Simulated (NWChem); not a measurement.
|  | SMILES | formula | geometry optimised at |
|---|---|---|---|
| A | C[Si](N)(F)Cl | CH5ClFNSi | B3LYP/6-31G* (spherical d) |
| B | [Cl][Y]([F])[F] | YClF2 | PBE0/def2-SVP |
| C | [NH2][GeH2][Cl] | GeNH4Cl | PBE0/def2-SVP |
| D | C/N=C/C[SiH3] | C3H9NSi | B3LYP/6-31G* (spherical d) |

**Question.** Rank by static isotropic polarisability, lowest first, as NWChem gives it at B3LYP/def2-SVPD; def2 core potentials past Kr. Flexible species stand in one conformer each, which need not be the lowest.

**Answer.** B (47.0 bohr³), C (55.0 bohr³), A (59.0 bohr³), D (75.9 bohr³)
